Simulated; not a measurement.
Initial-state core-level shifts of neutral roentgenium when its valence configuration changes from [Rn] 5f14 6d10 7s1. Calculated with a radial shooting solver on a logarithmic mesh with Libxc functionals: scalar-relativistic Kohn-Sham, r2SCAN, spin-unpolarised, spherical densities, finite nucleus; meta-GGA in the generalised Kohn-Sham scheme; Fermi nuclear charge, rms radius 6.05 fm (estimated from 0.836 A^(1/3) + 0.57 fm). Shifts are changes of the shell-averaged eigenvalues in eV (positive: less bound); the change of the density at the nucleus, which sets a Mossbauer isomer shift, is in e/bohr^3, on a base of 3.695e+07.

valence                     3s       3p       3d       4d  density at nucleus
5f13.5 6d10 7s1.5       -5.575   -5.575   -5.580   -5.391               +1194
5f13.5 6d9.5 7s2        -6.542   -6.541   -6.549   -6.349               +2062
5f13 6d10 7s2          -11.310  -11.310  -11.320  -10.928               +2462
5f13 6d10 7s1 7p1      -14.113  -14.114  -14.121  -13.740                +920
5f14 6d9 7s1 7p1        -4.540   -4.538   -4.542   -4.533                +182
5f13 6d9 7s2 7p1       -16.185  -16.183  -16.199  -15.787               +2830
5f14 6d9 7s2            -1.830   -1.827   -1.834   -1.814               +1665
5f13.5 6d10 7s0.5 7p1   -8.331   -8.332   -8.333   -8.157                -336
5f14 6d9.5 7s1 7p0.5    -2.348   -2.347   -2.349   -2.345                 +93

Timing: 10 timed runs behind this needed 0.26 to 0.29 s of wall time each (median 0.27 s), on one thread (processor not recorded).
